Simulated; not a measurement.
The hassium ion Hs3+, 105 electrons, occupied as [Rn] 5f14 6d2 7s1 7p2 (not the ground configuration).

All-electron calculation, scalar-relativistic Kohn-Sham, SCAN, spin-polarised, spherical densities, finite nucleus; open shells are filled with parallel spins first (spin-orbit coupling, left out, can overturn this in heavy ions); meta-GGA in the generalised Kohn-Sham scheme; Fermi nuclear charge, rms radius 5.97 fm (estimated from 0.836 A^(1/3) + 0.57 fm). Program: a radial shooting solver on a logarithmic mesh with Libxc functionals.

Energy parts (eV):
| part | energy |
|---|---|
| total | -1157258.23 |
| kinetic | 1486466.89 |
| electron-nucleus | -3039476.19 |
| Hartree | 413059.00 |
| exchange-correlation | -17307.92 |

Orbitals (lengths in bohr, moments of r in powers of bohr):
| orbital | occ. | eigenvalue (eV) | <r> |
|---|---|---|---|
| 1s up | 1 | -174335.0 | 0.01051 |
| 1s down | 1 | -174334.9 | 0.01051 |
| 2s up | 1 | -34936.71 | 0.04406 |
| 2s down | 1 | -34936.62 | 0.04406 |
| 2p up | 3 | -26922.03 | 0.04358 |
| 2p down | 3 | -26921.93 | 0.04358 |
| 3s up | 1 | -9310.439 | 0.1146 |
| 3s down | 1 | -9310.387 | 0.1146 |
| 3p up | 3 | -7154.475 | 0.1231 |
| 3p down | 3 | -7154.418 | 0.1231 |
| 3d up | 5 | -5737.176 | 0.1133 |
| 3d down | 5 | -5737.089 | 0.1133 |
| 4s up | 1 | -2637.471 | 0.2448 |
| 4s down | 1 | -2637.350 | 0.2448 |
| 4p up | 3 | -1937.498 | 0.2717 |
| 4p down | 3 | -1937.403 | 0.2717 |
| 4d up | 5 | -1395.145 | 0.2807 |
| 4d down | 5 | -1395.019 | 0.2807 |
| 4f up | 7 | -877.4642 | 0.2680 |
| 4f down | 7 | -877.3239 | 0.2680 |
| 5s up | 1 | -684.9329 | 0.4883 |
| 5s down | 1 | -684.7612 | 0.4884 |
| 5p up | 3 | -455.8449 | 0.5595 |
| 5p down | 3 | -455.8201 | 0.5596 |
| 5d up | 5 | -261.7844 | 0.6353 |
| 5d down | 5 | -261.7287 | 0.6351 |
| 5f up | 7 | -84.0040 | 0.7976 |
| 5f down | 7 | -83.5808 | 0.7932 |
| 6s up | 1 | -144.7224 | 1.029 |
| 6s down | 1 | -143.6154 | 1.023 |
| 6p up | 3 | -87.5828 | 1.280 |
| 6p down | 3 | -85.4939 | 1.263 |
| 6d up | 2 | -41.9921 | 1.732 |
| 7s up | 1 | -39.6105 | 2.279 |
| 7p up | 2 | -25.9924 | 2.895 |

The highest occupied level is 7p up at -25.992 eV. The spin density at the nucleus is 1661 e/bohr^3 (1s 3, 2s 2, 3s 7, 4s 14, 5s 30, 6s -150, 7s 1756).

Empty levels of this run are not shown, since the potential may be unsettled where no density lies.

Cost: the run behind this took 0.53 s (wall time) on one thread of Arm Neoverse V2. The host was shared with other jobs.
